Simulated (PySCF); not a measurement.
PySCF was given this input:
```python
from pyscf import gto, scf, dft
import numpy

mol = gto.M(
    atom='''
Si    0.001724    0.000466    0.056068
H    -0.010252    1.411631   -0.273345
H     1.216916   -0.707481   -0.293446
H    -1.230798   -0.710680   -0.218166
''',
    basis='aug-cc-pvtz',
    charge=0,
    spin=1,
    verbose=4,
)
print('smallest overlap eigenvalue', numpy.linalg.eigvalsh(mol.intor('int1e_ovlp'))[0])

mf = dft.UKS(mol)
mf.xc = 'pbe0'
mf = mf.density_fit(auxbasis='def2-universal-jkfit')
mf.kernel()
```

Problem. Estimate the HOMO energy that DF-PBE0/aug-cc-pVTZ in PySCF returns for this input.

Solution. -6.03 eV

Problem. What <S^2> does DF-PBE0/aug-cc-pVTZ give?

Solution. 0.754

Problem. Give the dipole moment at the level DF-PBE0/aug-cc-pVTZ.

Solution. 0.20 D

Problem. What is the computed number of basis functions (DF-PBE0/aug-cc-pVTZ)?

Solution. 119

Problem. Give the Mulliken (on the basis functions themselves) charges in atom order at the level DF-PBE0/aug-cc-pVTZ.

Solution. Si1 0.32, H2 -0.11, H3 -0.11, H4 -0.11

Problem. Give the nuclear repulsion energy at the level DF-PBE0/aug-cc-pVTZ.

Solution. 15.9851 Eh

These values belong to the state on which the SCF converged, which isn't shown to be the lowest.
